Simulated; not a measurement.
Trial structure: [CF2(CH3)]+, start shape: trigonal pyramidal; pre-relaxed with PBE-D3(BJ)/def2-TZVP. The geometry shown is the pre-relaxed one, which is already planar at C1; the MP2 relaxation starts from it.

```xyz
7

C      0.3724     0.6627     0.1960
F      1.6070     0.6557     0.4759
F     -0.1655     1.8040     0.2746
C     -0.3480    -0.5306    -0.1746
H      0.1831    -1.0119    -1.0209
H     -0.2524    -1.2595     0.6578
H     -1.3965    -0.3204    -0.4088
```
Charge +1, spin multiplicity 1.

Method: frozen-core MP2/def2-TZVP, restricted.

After 6 energy evaluations the energy has fallen by 0.026 eV and the intended bonds are there, in a shape that is trigonal planar. The end point (C1, close to Cs): first-order saddle, 66i cm⁻¹. The lowest imaginary mode moves mainly H6, H5, H7.
Followed downhill from there, the structure relaxes by a further 0.003 eV and now the bonds are those of the previous point, in a shape that is trigonal planar (now against before: another conformation, F–C–C–H torsions 27/89/155° against 2/54/59/121/126/178°). The end point (Cs): minimum.

Final distances C1–F2 1.248 Å, C1–F3 1.248 Å, C1–C4 1.445 Å; angles at C1 114, 123, 123°.

Bonds are judged by distance (1.2 times the sum of covalent radii, 1.32 for bridging hydrogen, 1.5 where pieces are held stiffly; atoms across a flat four-ring of two O, N, S or halogen bridges, and doubly bridged s-block atoms, are not joined).
